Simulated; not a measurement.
Species: Md40+. Configuration: [Kr] 4d10 4f14 5s1 (the NIST ground configuration).

All-electron calculation, scalar-relativistic Kohn-Sham, LB94 model potential, spin-polarised, spherical densities, finite nucleus; open shells are filled with parallel spins first (spin-orbit coupling, left out, can overturn this in heavy ions); Fermi nuclear charge, rms radius 5.89 fm (estimated from 0.836 A^(1/3) + 0.57 fm). Program: a radial shooting solver on a logarithmic mesh with Libxc functionals.

Energy parts (hartree):
part                   energy
kinetic            42976.3195
electron-nucleus  -86599.4169
Hartree             9346.6055
(The LB94 potential has no energy functional, so no total or exchange-correlation energy is given.)

Orbitals (lengths in bohr, moments of r in powers of bohr; <r^-3> diverges for s and p1/2; r(90%) holds 90 % of the orbital's charge):
1s up: occ. 1; eigenvalue (hartree) -5442.871; r(90%) 0.0221; <r> 0.01179; <r^4> 1.163e-07
1s down: occ. 1; eigenvalue (hartree) -5442.836; r(90%) 0.0221; <r> 0.01179; <r^4> 1.163e-07
2s up: occ. 1; eigenvalue (hartree) -1099.469; r(90%) 0.0776; <r> 0.04940; <r^4> 0.00001511
2s down: occ. 1; eigenvalue (hartree) -1099.452; r(90%) 0.0776; <r> 0.04940; <r^4> 0.00001511
2p up: occ. 3; eigenvalue (hartree) -890.3030; r(90%) 0.0777; <r> 0.04740; <r^4> 0.00001531; <r^-3> 71950
2p down: occ. 3; eigenvalue (hartree) -890.2917; r(90%) 0.0777; <r> 0.04740; <r^4> 0.00001531; <r^-3> 71950
3s up: occ. 1; eigenvalue (hartree) -323.6179; r(90%) 0.188; <r> 0.1277; <r^4> 0.0005277
3s down: occ. 1; eigenvalue (hartree) -323.6053; r(90%) 0.188; <r> 0.1277; <r^4> 0.0005277
3p up: occ. 3; eigenvalue (hartree) -266.6961; r(90%) 0.200; <r> 0.1340; <r^4> 0.0006793; <r^-3> 18200
3p down: occ. 3; eigenvalue (hartree) -266.6858; r(90%) 0.200; <r> 0.1340; <r^4> 0.0006793; <r^-3> 18200
3d up: occ. 5; eigenvalue (hartree) -224.4517; r(90%) 0.189; <r> 0.1224; <r^4> 0.0005295; <r^-3> 1842
3d down: occ. 5; eigenvalue (hartree) -224.4419; r(90%) 0.189; <r> 0.1224; <r^4> 0.0005294; <r^-3> 1842
4s up: occ. 1; eigenvalue (hartree) -122.4080; r(90%) 0.388; <r> 0.2720; <r^4> 0.009857
4s down: occ. 1; eigenvalue (hartree) -122.4022; r(90%) 0.388; <r> 0.2721; <r^4> 0.009872
4p up: occ. 3; eigenvalue (hartree) -103.6675; r(90%) 0.425; <r> 0.2957; <r^4> 0.01409; <r^-3> 5148
4p down: occ. 3; eigenvalue (hartree) -103.6737; r(90%) 0.425; <r> 0.2959; <r^4> 0.01411; <r^-3> 5141
4d up: occ. 5; eigenvalue (hartree) -87.42617; r(90%) 0.444; <r> 0.3028; <r^4> 0.01648; <r^-3> 491.0
4d down: occ. 5; eigenvalue (hartree) -87.43764; r(90%) 0.445; <r> 0.3030; <r^4> 0.01652; <r^-3> 490.2
4f up: occ. 7; eigenvalue (hartree) -71.35336; r(90%) 0.436; <r> 0.2872; <r^4> 0.01479; <r^-3> 117.0
4f down: occ. 7; eigenvalue (hartree) -71.36099; r(90%) 0.436; <r> 0.2874; <r^4> 0.01484; <r^-3> 116.8
5s up: occ. 1; eigenvalue (hartree) -62.31611; r(90%) 0.705; <r> 0.5071; <r^4> 0.1107
5s down: occ. 0; eigenvalue (hartree) -62.37546; r(90%) 0.705; <r> 0.5069; <r^4> 0.1105

The highest occupied level is 5s up at -1695.7 eV. The configuration is held as typed, so some empty levels lie below it. For comparison, the ionisation energy in NIST's Atomic Spectra Database is 1660 eV (theoretical). In exact Kohn-Sham theory the highest level is minus the ionisation energy, but local and semilocal functionals leave it too shallow, through self-interaction and a potential that decays too fast; potentials with the right tail come closer. The spin density at the nucleus is 24064 e/bohr^3 (1s 110, 2s 24, 3s 12, 4s 48, 5s 23870). The density falls to 0.001 e/bohr^3 at r = 1.07 bohr. The electron density at the nucleus is 1.498e+07 e/bohr^3 (large components only). Spin moment in Bohr magnetons: 1.

Timing: the calculation behind this took 0.35 s (wall time) on one thread (processor not recorded).
